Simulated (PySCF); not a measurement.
Two species compared at the same levels of theory.

First species: 1,2,3-tricyanobenzene, C9H3N3.
Atom-mapped SMILES: `[N:1]#[C:2][c:3]1[cH:4][cH:5][cH:6][c:7]([C:8]#[N:9])[c:10]1[C:11]#[N:12]` (hydrogens: H13 on C4; H14 on C5; H15 on C6)

Cartesian coordinates in Å at the GFN2-xTB level; atoms count from 1:
```xyz
15
C9H3N3 angstrom
N     -0.0999    3.6874   -0.4129
C     -0.2024    2.5557   -0.2743
C     -0.3604    1.1581   -0.1013
C     -1.6337    0.6175    0.0699
C     -1.7911   -0.7479    0.2388
C     -0.6899   -1.5875    0.2382
C      0.5897   -1.0616    0.0682
C      1.7154   -1.9223    0.0684
N      2.6099   -2.6366    0.0732
C      0.7648    0.3199   -0.1032
C      2.0612    0.8622   -0.2769
N      3.1091    1.3009   -0.4185
H     -2.4896    1.2753    0.0677
H     -2.7792   -1.1606    0.3723
H     -0.8082   -2.6526    0.3685
```

Second species: tetravinylsilane, C8H12Si.
Atom-mapped SMILES: `[CH2:1]=[CH:2][Si:3]([CH:4]=[CH2:5])([CH:6]=[CH2:7])[CH:8]=[CH2:9]` (hydrogens: H10, H11 on C1; H12 on C2; H13 on C4; H14, H15 on C5; H16 on C6; H17, H18 on C7; H19 on C8; H20, H21 on C9)

Levels: PBE0/pcSseg-1 for dipole moment, HOMO energy, LUMO energy and HOMO–LUMO gap; GFN2-xTB for rotational constant A and rotational constant C. Geometries: GFN2-xTB. All species are isolated and taken at one optimised geometry, non-relativistic unless stated; the electronic structure was computed with PySCF and density fitting.

The conformers computed, where there is a choice (atom-mapped SMILES and torsion angles):
- `[CH2:1]=[CH:2][Si:3]([CH:4]=[CH2:5])([CH:6]=[CH2:7])[CH:8]=[CH2:9]`: C1–C2–Si3–C4 133°, C2–Si3–C4–C5 -144°, C2–Si3–C6–C7 -130°, C2–Si3–C8–C9 -128°

(1) Which of the two has the higher rotational constant A, and by how much?

(2) Which of the two has the higher dipole moment, and by how much?

(3) Which of the two has the higher HOMO–LUMO gap, and by how much?

(4) Which has the higher rotational constant C?

(5) Which has the higher LUMO energy?

(6) Which has the higher HOMO energy?

Results:

(1) The first: 1.432 GHz against 1.328 GHz, a difference of 0.104 GHz.

(2) The first: 7.69 D against 0.28 D, a difference of 7.41 D.

(3) The second: 7.07 eV against 5.79 eV, a difference of 1.28 eV.

(4) The second: 1.024 GHz against 0.556 GHz, a difference of 0.468 GHz.

(5) The second: -0.60 eV against -3.12 eV, a difference of 2.52 eV.

(6) The second: -7.67 eV against -8.91 eV, a difference of 1.24 eV.

On the first: The dipole matches unit charges of opposite sign 1.60 Å apart (1 e·Å = 4.8032 D). A dipole of 7.69 D is allowed in C2v, and pure rotational transitions are dipole-allowed.

On the second: The dipole equals about 0.9 × 10⁻³⁰ C·m (1 D = 3.33564 × 10⁻³⁰ C·m). A dipole of 0.28 D is allowed in C1, and pure rotational transitions are dipole-allowed.

Timing: of two timed runs behind this (PBE0/pcSseg-1 NMR shielding; inputs of 15 to 21 atoms), the shorter needed 41 s of wall time and the longer 44 s, on one thread (processor not recorded).
